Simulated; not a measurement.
Reactions of CH₇AlBNSi, SMILES `BC=[N][AlH][SiH3]`.

Program: an electronic-structure code. Geometries: PBE0-D4/def2-TZVP. ΔE: electronic, gas phase. CBS: MP2 limit from def2 TZ/QZ plus the TZ coupled-cluster correction, frozen cores. Double bonds are as drawn, so ΔE can hold a change between cis and trans. Functionals use def2-TZVPP. For Se outer-core shells are correlated without core-valence functions, which leaves a few kJ/mol of doubt a bond. Scalar relativity is left out up to krypton. One conformer a species, not always the lowest. Close contacts that the SMILES don't draw, and that count in the energies: N···B 1.76 Å in `B/C=[N]\[AlH][SiH3]`.

```csv
reaction,ωB97X-V (kJ/mol),B2PLYP (kJ/mol),PBE0-D4 (kJ/mol),ωB97M-V (kJ/mol)
`B/C=[N]\[AlH][SiH3]` + `CC[SeH]` → `B[Se]CC` + `C=[N][AlH][SiH3]`,-64,-75,-58,-60
`B/C=[N]\[AlH][SiH3]` + `CSCF` → `BCSCF` + `C=[N][AlH][SiH3]`,27,22,39,32
`B/C=[N]\[AlH][SiH3]` + `CN[SiH2]N` → `BN[SiH2]NC` + `C=[N][AlH][SiH3]`,-109,-119,-98,-106
`B/C=[N]\[AlH][SiH3]` + `CC=N` → `BN=CC` + `C=[N][AlH][SiH3]`,-88,-103,-86,-86
`B/C=[N]\[AlH][SiH3]` + `C#C[SiH2]O` → `BO[SiH2]C#C` + `C=[N][AlH][SiH3]`,-105,-116,-89,-100
`B/C=[N]\[AlH][SiH3]` + `CC(O)[SiH3]` → `BOC(C)[SiH3]` + `C=[N][AlH][SiH3]`,-119,-131,-105,-115
```

Give the CCSD(T)/CBS values in the same order. (An estimate is asked.)

The program gave: -67, 32, -106, -83, -101, -115 kJ/mol.

Largest T1 diagnostic: 0.016, for `B/C=[N]\[AlH][SiH3]`.

Wall times of runs on species here (8 to 14 atoms): PBE0-D4/def2-TZVPP single point (14 runs), 1.1 to 3.8 s each; B97M-V/def2-TZVPP single point (9 runs), 2.7 to 15 s each; PBE0-D4/def2-TZVP relaxation (14 runs), 17 s to 3.9 min each; PBE0-D4/def2-TZVP vibrational analysis (9 runs), 29 s to 2.5 min each. They ran on 2 to 4 threads of various AMD EPYC, Arm Neoverse and Intel Xeon processors (where recorded). Some hosts were shared, and the program was a development build.
